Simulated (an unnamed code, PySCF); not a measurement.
C₃H₉FSi, SMILES CC[Si@H](C)F. Atoms are numbered in the order given.

```xyz
14

C      1.7647    -1.5370    -0.0156
C      1.0797    -0.3805    -0.7588
Si    -0.2210     0.5138     0.2556
C     -1.6393    -0.6056     0.7378
F     -0.8229     1.7325    -0.6605
H      2.5357    -2.0202    -0.6368
H      1.0435    -2.3185     0.2747
H      2.2594    -1.1900     0.9069
H      1.8276     0.3637    -1.0852
H      0.5968    -0.7469    -1.6826
H      0.3914     1.1427     1.4617
H     -1.2894    -1.4162     1.3981
H     -2.4226    -0.0474     1.2746
H     -2.0957    -1.0653    -0.1538
```
Charge 0, spin multiplicity 1.

Geometry: B3LYP-D3(BJ)/def2-SVP. The structure was generated by enumeration; whether it is a known compound was not checked. One conformer was computed; it need not be the lowest.

Two levels are set side by side: PBE-D3(BJ)/def2-SVP (unnamed code) and B3LYP-D3(BJ)/def2-SVP (unnamed code). Each level has its own optimised geometry; the coordinates shown are those of the second. Frequencies come from the Hessian of PySCF at each geometry. Differences are taken from unrounded values.

```json
[
 {"quantity": "mean bond length (Å)", "B3LYP-D3(BJ)": "1.326"},
 {"quantity": "bond C1–C2 (Å)", "B3LYP-D3(BJ)": "1.536"},
 {"quantity": "bond C2–Si3 (Å)", "B3LYP-D3(BJ)": "1.876"},
 {"quantity": "bond Si3–C4 (Å)", "B3LYP-D3(BJ)": "1.870"},
 {"quantity": "bond Si3–F5 (Å)", "B3LYP-D3(BJ)": "1.639"},
 {"quantity": "bond C1–H6 (Å)", "B3LYP-D3(BJ)": "1.102"},
 {"quantity": "bond C1–H7 (Å)", "B3LYP-D3(BJ)": "1.102"},
 {"quantity": "bond C1–H8 (Å)", "B3LYP-D3(BJ)": "1.103"},
 {"quantity": "bond C2–H9 (Å)", "B3LYP-D3(BJ)": "1.104"},
 {"quantity": "bond C2–H10 (Å)", "B3LYP-D3(BJ)": "1.105"},
 {"quantity": "bond Si3–H11 (Å)", "B3LYP-D3(BJ)": "1.492"},
 {"quantity": "bond C4–H12 (Å)", "B3LYP-D3(BJ)": "1.103"},
 {"quantity": "bond C4–H13 (Å)", "B3LYP-D3(BJ)": "1.102"},
 {"quantity": "bond C4–H14 (Å)", "B3LYP-D3(BJ)": "1.102"},
 {"quantity": "highest harmonic wavenumber (cm⁻¹)", "B3LYP-D3(BJ)": "3126"},
 {"quantity": "mean harmonic wavenumber (cm⁻¹)", "B3LYP-D3(BJ)": "1382"},
 {"quantity": "zero-point energy (kcal/mol)", "B3LYP-D3(BJ)": "71.15"}
]
```

**Question.** What does PBE-D3(BJ) give, and how far is it from B3LYP-D3(BJ)? (An estimate is asked for; the answer gives what the named calculation found.)

**Answer.** 
```csv
quantity,PBE-D3(BJ),PBE-D3(BJ) minus B3LYP-D3(BJ)
mean bond length (Å),1.333,0.008
bond C1–C2 (Å),1.536,0.000
bond C2–Si3 (Å),1.884,0.007
bond Si3–C4 (Å),1.876,0.006
bond Si3–F5 (Å),1.651,0.011
bond C1–H6 (Å),1.109,0.008
bond C1–H7 (Å),1.110,0.008
bond C1–H8 (Å),1.110,0.007
bond C2–H9 (Å),1.112,0.008
bond C2–H10 (Å),1.112,0.008
bond Si3–H11 (Å),1.506,0.015
bond C4–H12 (Å),1.110,0.007
bond C4–H13 (Å),1.109,0.007
bond C4–H14 (Å),1.109,0.007
highest harmonic wavenumber (cm⁻¹),3081,-44
mean harmonic wavenumber (cm⁻¹),1347,-35
zero-point energy (kcal/mol),69.35,-1.80
```

GGA bonds tend to be longer and softer than those of functionals with exact exchange. Differences between two approximate levels are no errors against the true value.
